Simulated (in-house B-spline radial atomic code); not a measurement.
Inner levels of rutherfordium as electrons are removed. A shift is the extra binding of the orbital against the neutral atom ([Rn] 5f14 6d3/2(2) 7s2). The density at the nucleus is averaged over the nuclear charge. Computed with a B-spline radial code for spherical atoms: Dirac-Hartree-Fock, jj configuration that fills j = l - 1/2 first, finite nuclei.

For ions that NIST doesn't list, the configuration is carried over from the isoelectronic series.

A number in brackets counts the electrons of a j subshell.

| ion | configuration | shift of 5p3/2 (eV) | shift of 4p1/2 (eV) | shift of 1s1/2 (eV) | radius of 5p3/2 (bohr) | radius of 4p1/2 (bohr) | radius of 1s1/2 (bohr) | Σ<r²> (bohr²) | change of density at nucleus (bohr⁻³) |
| --- | --- | --- | --- | --- | --- | --- | --- | --- | --- |
| Rf13+ | [Rn] 5f5/2(5) | 259.12 | 275.76 | 269.07 | 0.6095 | 0.25745 | 0.011245 | 26.021 | 4432.8 |
| Rf14+ | [Rn] 5f5/2(4) | 288.15 | 307.59 | 300.41 | 0.60737 | 0.2574 | 0.011245 | 24.817 | 5187.3 |
| Rf15+ | [Xe] 4f14 5d10 5f5/2(6) 5f7/2(2) 6s2 6p1/2(1) | 284.43 | 297.94 | 299.82 | 0.61393 | 0.25754 | 0.011244 | 20.544 | 3698 |
| Rf16+ | [Xe] 4f14 5d10 5f5/2(6) 5f7/2(2) 6s2 | 308.71 | 323.04 | 327.49 | 0.61292 | 0.25755 | 0.011244 | 19.083 | 3117.9 |
| Rf17+ | [Xe] 4f14 5d10 5f5/2(6) 5f7/2(1) 6s2 | 337.97 | 355.52 | 359.74 | 0.61072 | 0.2575 | 0.011244 | 18.098 | 3788.8 |
| Rf18+ | [Xe] 4f14 5d10 5f5/2(6) 6s2 | 367.84 | 388.91 | 392.94 | 0.60846 | 0.25745 | 0.011244 | 17.165 | 4490.5 |
| Rf19+ | [Xe] 4f14 5d10 5f5/2(5) 6s2 | 399.1 | 423.5 | 427.6 | 0.60612 | 0.25739 | 0.011244 | 16.296 | 5260.6 |
| Rf20+ | [Xe] 4f14 5d10 5f5/2(4) 6s2 | 430.96 | 458.95 | 463.19 | 0.60372 | 0.25732 | 0.011244 | 15.469 | 6061.5 |
| Rf21+ | [Xe] 4f14 5d10 5f5/2(3) 6s2 | 463.39 | 495.26 | 499.71 | 0.60126 | 0.25725 | 0.011244 | 14.68 | 6892.7 |
| Rf22+ | [Xe] 4f14 5d10 5f5/2(2) 6s2 | 496.38 | 532.41 | 537.14 | 0.59875 | 0.25717 | 0.011244 | 13.927 | 7754.5 |
| Rf23+ | [Xe] 4f14 5d10 5f5/2(1) 6s2 | 529.92 | 570.38 | 575.47 | 0.59619 | 0.25709 | 0.011244 | 13.207 | 8646.7 |
| Rf24+ | [Xe] 4f14 5d10 5f5/2(1) 6s1 | 558.17 | 601.14 | 608.79 | 0.59439 | 0.25705 | 0.011244 | 12.163 | 1163.4 |
| Rf25+ | [Xe] 4f14 5d10 5f5/2(1) | 586.75 | 632.33 | 642.66 | 0.59258 | 0.257 | 0.011244 | 11.147 | -6620.3 |
| Rf26+ | [Xe] 4f14 5d10 | 621.62 | 672.21 | 683.21 | 0.58995 | 0.2569 | 0.011244 | 10.514 | -6109 |
| Rf27+ | [Xe] 4f14 5d3/2(4) 5d5/2(5) | 656.09 | 714.97 | 729.5 | 0.58695 | 0.25679 | 0.011244 | 9.9711 | -5301.9 |
| Rf28+ | [Xe] 4f14 5d3/2(4) 5d5/2(4) | 690.92 | 758.32 | 776.57 | 0.58399 | 0.25667 | 0.011244 | 9.4435 | -4469.1 |
| Rf29+ | [Xe] 4f14 5d3/2(4) 5d5/2(3) | 726.1 | 802.25 | 824.4 | 0.58105 | 0.25655 | 0.011244 | 8.9301 | -3611 |
| Rf30+ | [Xe] 4f14 5d3/2(4) 5d5/2(2) | 761.63 | 846.75 | 872.99 | 0.57814 | 0.25642 | 0.011245 | 8.4305 | -2727.3 |
| Rf31+ | [Xe] 4f14 5d3/2(4) 5d5/2(1) | 797.52 | 891.81 | 922.35 | 0.57526 | 0.25629 | 0.011245 | 7.9439 | -1818 |
| Rf32+ | [Xe] 4f14 5d3/2(4) | 833.74 | 937.44 | 972.46 | 0.57241 | 0.25615 | 0.011245 | 7.47 | -883.4 |
| Rf33+ | [Xe] 4f14 5d3/2(3) | 872.5 | 984 | 1025.03 | 0.56946 | 0.25605 | 0.011245 | 7.0271 | 164.6 |
| Rf34+ | [Xe] 4f14 5d3/2(2) | 911.61 | 1031.11 | 1078.39 | 0.56654 | 0.25594 | 0.011245 | 6.5953 | 1238.9 |
| Rf35+ | [Xe] 4f14 5d3/2(1) | 951.09 | 1078.77 | 1132.53 | 0.56366 | 0.25582 | 0.011245 | 6.174 | 2340.2 |
| Rf36+ | [Xe] 4f14 | 990.92 | 1126.95 | 1187.45 | 0.5608 | 0.2557 | 0.011245 | 5.763 | 3467.7 |

Run times: 25 timed runs behind this needed 0.74 to 1.7 s of wall time each (median 1.2 s), on one thread (processor not recorded).
